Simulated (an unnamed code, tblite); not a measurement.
Cost and result up the ladder for GaMe2(OH) (C2H7GaO) (11 atoms). The state is a singlet with charge 0. Geometry: PBE0-D4/def2-SVP.

```xyz
11

Ga   -0.1099    0.2904    0.1358
C    -1.5486   -0.3077   -1.0483
H    -1.2230   -1.0767   -1.7635
H    -1.9550    0.5517   -1.6029
H    -2.3697   -0.7253   -0.4434
C     1.6402   -0.5359    0.4853
H     1.5047   -1.5426    0.9132
H     2.2551    0.0549    1.1803
H     2.1980   -0.6564   -0.4574
O    -0.5311    1.8108    0.9964
H     0.1394    2.1367    1.6045
```

The unnamed code on 4 threads of Intel Xeon 6975P-C on a shared host; xTB runs through tblite. Times are rough, summed over both states, and most runs start from the orbitals of an earlier one. PBE0-D4/def2-TZVP serves as the yardstick here, not as an exact answer. The other state is a triplet.

The xTB rows come from tblite. HOMO above LUMO, or a gap near zero within one spin, warns that the state may not be the lowest or that an electron is smeared out.

xTB has no spin-polarisation term.

| level | functions | vertical triplet (eV) | difference from PBE0-D4/def2-TZVP (eV) | remarks |
| --- | --- | --- | --- | --- |
| GFN2-xTB | 28 | 5.14 | -0.50 | – |
| PBE0-D4/def2-TZVP | 183 | 5.64 | 0.00 | – |
| PBE-D4/def2-TZVP | 183 | 5.29 | -0.35 | gap within one spin near zero (triplet) |
| r2SCAN-D4/def2-TZVP | 183 | 5.37 | -0.28 | – |
| GFN1-xTB | 35 | 6.31 | 0.67 | – |

Question: Estimate how long each takes.

Answer: PBE-D4/def2-TZVP 3.4 s; PBE0-D4/def2-TZVP 4.6 s; r2SCAN-D4/def2-TZVP 8.6 s. On shared hardware such times vary by a factor of up to 3.
